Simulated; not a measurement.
Values are calculated unless marked as measured or tabulated.
Valence configurations of Fm II (all share [Rn]). Level of theory: Dirac Kohn-Sham, BLYP, spin-unpolarised, spherical densities, finite nucleus; open shells fill j = l - 1/2 first; Fermi nuclear charge, rms radius 5.89 fm (estimated from 0.836 A^(1/3) + 0.57 fm) (a radial shooting solver on a logarithmic mesh with Libxc functionals). Energies are relative to 5f12 7s1; eigenvalues in eV.

valence,E (eV),e(5f5/2),e(5f7/2),e(6d3/2),e(7p1/2),e(7s1/2)
5f12 7s1,0.000,-12.457,-10.502,-,-,-9.631
5f13,0.948,-7.566,-5.718,-,-,-
5f12 6d0.5 7s0.5,1.523,-11.904,-9.951,-6.308,-,-9.398
5f12 6d1,3.088,-11.414,-9.464,-6.025,-,-
5f12 7p1,3.625,-13.616,-11.658,-,-6.648,-
5f11 7s1 7p1,7.064,-19.366,-17.300,-,-7.483,-11.634
5f11 6d2,7.933,-15.489,-13.436,-7.145,-,-
5f10 7s2 7p1,15.143,-25.661,-23.488,-,-8.303,-12.917
5f10 7s1 7p2,19.815,-26.691,-24.515,-,-8.759,-13.488
5f9 6d1 7s1 7p2,33.154,-31.344,-29.068,-14.079,-9.068,-14.024

NIST lists [Rn] 5f12 7s1 as the ground configuration; this level of theory agrees among the configurations tried. The energies are those of spherical spin-averaged densities, not of single terms.

Time and hardware: 10 timed runs behind this took 0.25 to 0.3 s of wall time each (median 0.28 s), on one thread (processor not recorded).
